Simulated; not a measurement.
All-electron atom: Lr4+ in [Rn] 5f13. All-electron calculation, Dirac Kohn-Sham, BLYP, spin-unpolarised, spherical densities, finite nucleus; open shells fill j = l - 1/2 first; Fermi nuclear charge, rms radius 5.95 fm (estimated from 0.836 A^(1/3) + 0.57 fm). Program: a radial shooting solver on a logarithmic mesh with Libxc functionals.

X-ray form factor f0, the Fourier transform of the density (f0(0) = 99):

sin(theta)/lambda (1/angstrom),f0 (electrons)
0.05,98.211
0.1,95.950
0.15,92.503
0.2,88.256
0.25,83.604
0.3,78.878
0.4,70.046
0.5,62.594
0.6,56.497
0.8,47.269
1,40.584
1.25,34.299
1.5,29.287
2,21.532

The run behind this took 0.27 s (wall time) on one thread of Arm Neoverse N1. The host was shared with other jobs.
